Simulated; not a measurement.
Reaction (ligand exchange at the Si–C bond): `O=C1OC1[SiH3]` + `C=CN[SiH2]Cl` → `C=CN([SiH3])[SiH2]Cl` + `O=C1CO1`

Gas-phase electronic energies from the program, PBE0-D4/def2-TZVP geometries. CCSD(T)/CBS is the MP2 limit (def2-TZVPP, def2-QZVPP) plus CCSD(T) − MP2 in def2-TZVPP, frozen cores. DFT in def2-TZVPP. Each species was taken in one conformer, which may not be the lowest.

| level | ΔE (eV) |
| --- | --- |
| r2SCAN-D4 | -0.38 |
| SCS-MP2/def2-QZVPP | -0.47 |

**Question.** What does CCSD(T)/CBS give? (Best estimate.)

**Answer.** The program gave: -0.45 eV. The listed levels differ from it by 0.07, -0.02 eV.

Largest T1 diagnostic among the species: 0.017.

In def2-TZVPP, CCSD(T) changes the Hartree–Fock value by −0.09 eV (the triples alone add −0.01 eV) and MP2 changes it by −0.13 eV. From PBE to PBE0 (25 % exact exchange), in def2-TZVPP and without D4, ΔE moves by −0.07 eV.

CCSD(T)/CBS has its own doubt, a few kJ/mol and more with outer-core shells, so smaller differences from it don't rank the levels.

Wall times of runs on species here: PBE0-D4/def2-TZVP vibrational analysis (3 runs), 37 s to 3 min each. They ran on 2 to 4 threads of Arm Neoverse V1 or Intel Xeon at 2.6 GHz (where recorded). Some shared hosts; development build.
